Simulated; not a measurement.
`[F][Sn]([F])([Cl])[Br]` + H₂O → `[OH][Sn]([F])([Cl])[Br]` + H–F at 400 K and 1 bar (formal hydrolysis of the Sn–F bond).

Calculated with an electronic-structure code (gas phase, PBE0-D4/def2-TZVP geometries, no zero-point term in ΔE). CCSD(T)/CBS adds triple-zeta CCSD(T) − MP2 to the extrapolated MP2 energy (def2 sets, frozen cores). This one scheme is used for every species. def2 core potentials past Kr. For Br, Sn outer-core shells are correlated without core-valence functions, which leaves a few kJ/mol of doubt a bond. Scalar relativity is left out up to krypton. Each species was taken in one conformer, which may not be the lowest.

| species | CCSD(T)/CBS energy (Eh) | H − E (kJ/mol) | S (J/(mol·K)) |
| --- | --- | --- | --- |
| `[F][Sn]([F])([Cl])[Br]` | -3446.86348 | 47.3 | 406.9 |
| H₂O | -76.37941 | 69.8 | 198.6 |
| `[OH][Sn]([F])([Cl])[Br]` | -3422.83962 | 79.5 | 433.6 |
| H–F | -100.39570 | 36.5 | 182.2 |

H − E and S are ideal-gas, rigid-rotor, harmonic terms from PBE0-D4/def2-TZVP, for one conformer and one mirror image of each species. 1 Eh = 2625.50 kJ/mol, R = 8.31446 J/(mol·K).

Q: By hand: ΔE, ΔH, ΔS and ΔG.

A: ΔE = (-3422.83962) + (-100.39570) − (-3446.86348) − (-76.37941) = 0.00757 Eh = 19.9 kJ/mol. Δ(H − E) = 79.5 + 36.5 − 47.3 − 69.8 = -1.1, so ΔH = 18.8 kJ/mol. ΔS = 433.6 + 182.2 − 406.9 − 198.6 = 10.3 J/(mol·K). ΔG = 18.8 − 400 × (10.3)/1000 = 14.7 kJ/mol.

Q: By hand: the equilibrium constant, and the temperature at which ΔG would vanish if ΔH and ΔS stayed fixed.

A: log₁₀ K = −ΔG/(RT ln 10) = -1.9. ΔG = 0 at ΔH/ΔS = 1825 K, though so small a ΔS makes that figure unsure.

The number of gas molecules stays the same, so ΔS is small and ΔH decides. A doubt of 5 kJ/mol in ΔE shifts log₁₀ K by 0.7 here. Other conformers and mirror images would add mixing entropy, several J/(mol·K) or more a flexible species. Modes under 60 cm⁻¹, often nearly free rotors, make the harmonic entropy too high. These are equilibria of isolated gas molecules and say nothing of rates. Largest T1 diagnostic: 0.012 (customary marks: 0.02 for closed shells, 0.045 for open ones).

Wall times of runs on species here (2 to 6 atoms): PBE0-D4/def2-TZVP relaxation (4 runs), 0.76 s to 3.7 min each; PBE0-D4/def2-TZVP vibrational analysis (4 runs), 0.8 s to 2 min each. They ran on 2 to 4 threads of Arm Neoverse V2 (where recorded). Some hosts were shared with other jobs. The program was a development build.
